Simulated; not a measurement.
# One elementary step

Start structure (AlH₃SeF₂, closed shell), relaxed at PBE0-D4/def2-TZVP:

Al1  (-0.655, -0.906, 0.010)
H2  (-1.946, -0.027, -0.176)
F3  (-0.071, -1.745, -1.295)
F4  (-0.328, -1.531, 1.512)
H5  (0.723, 1.771, 0.990)
Se6  (1.359, 0.828, 0.061)
H7  (0.917, 1.610, -1.102)
(Å)

The step: AlHF₂ ([F][AlH][F]) + H₂Se → AlHSeF₂ ([F][Al]([F])[SeH]) + H₂; bonds formed: H2–H5; dative contacts that become bonds: Al1–Se6; bonds broken: Al1–H2, H5–Se6. Program: an electronic-structure code. Basis: def2-TZVPP and def2-QZVPP. Cores are frozen in the correlated methods. Filled d shells of the heavier atoms are correlated. The def2 sets are not built for correlating such inner shells, so the correlated values are less sure here. Extrapolation: Hartree–Fock as exp(−7.88 √X), correlation as X^−2.97. Energies below are by CCSD(T) at an estimated basis limit (MP2 extrapolated from triple and quadruple zeta, plus CCSD(T) − MP2 in triple zeta).

Problem. What are the electronic barrier and the energy of the step, from the start structure to the end structure? (An estimate is asked for; the value comes from the calculation.)

Solution. Computed: Barrier 18.58 kcal/mol; step energy -11.15 kcal/mol (downhill); reverse barrier, their difference, 29.73 kcal/mol. Barrier and step energy count from the start structure, the reverse barrier from the end structure.

The saddle point: One imaginary mode of 928i cm⁻¹.
```json
{"pair": "Al1–Se6", "start (Å)": "2.66", "saddle (Å)": "2.50", "end (Å)": "2.29"}
{"pair": "H2–H5", "start (Å)": "3.42", "saddle (Å)": "1.21", "end (Å)": "0.76"}
{"pair": "Al1–H2", "start (Å)": "1.57", "saddle (Å)": "1.68", "end (Å)": "2.28"}
{"pair": "H5–Se6", "start (Å)": "1.47", "saddle (Å)": "1.71", "end (Å)": "3.23"}
```

Zero-point energy (harmonic, PBE0-D4): ZPE is 17.74 kcal/mol at the start and 16.68 kcal/mol at the saddle, so the barrier goes from 18.58 to 17.52 kcal/mol.

The T1 diagnostic stays at or below 0.012.

Exchanges of this kind with a chalcogen hydride build sulfide and selenide films.

Labels in which every atom is bracketed show which atoms are joined, not bond orders.

For scale, one of the runs: CCSD(T)/def2-TZVPP, 194 basis functions, launched by `dft run in.yaml --threads 4 --pin off --events-out ev --progress --plain --max-ram 9574MiB`. Time: 2.2 min of wall clock on 4 CPU threads of an AMD EPYC; the host was shared. Peak host memory: 2.3 GiB.
